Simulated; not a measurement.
`CC(=N)BO` + `C[SiH2][SiH2]O` → `BC(C)=N` + `C[SiH](O)[SiH2]O`  (redistribution)

Computed with an electronic-structure code on PBE0-D4/def2-TZVP structures; ΔE is electronic, products minus reactants. CCSD(T)/CBS is the MP2 limit (def2-TZVPP, def2-QZVPP) plus CCSD(T) − MP2 in def2-TZVPP, frozen cores. Functionals use def2-TZVPP. B3LYP here is the variant with VWN-RPA as its local correlation; programs differ in this. Each species was taken in one conformer, which may not be the lowest.

```
          level  ΔE (kJ/mol)
        PBE0-D4         66.4
       B3LYP-D4         61.7
 MP2/def2-TZVPP         62.5
CCSD/def2-TZVPP         65.8
```

**Question.** What does CCSD(T)/CBS give? (An estimate is asked.)

**Answer.** Computed: +61.9 kJ/mol. The listed levels differ from it by 4.5, -0.2, 0.6, 3.9 kJ/mol.

Largest T1 diagnostic among the species: 0.015.

CCSD(T)/CBS has its own doubt, a few kJ/mol and more with outer-core shells, so smaller differences from it don't rank the levels.

Wall-clock times of runs on species here: PBE0-D4/def2-TZVP vibrational analysis (2 runs), 2.2 to 2.3 min each. They ran on 2 to 4 threads of Arm Neoverse V1. Shared hosts; development build.
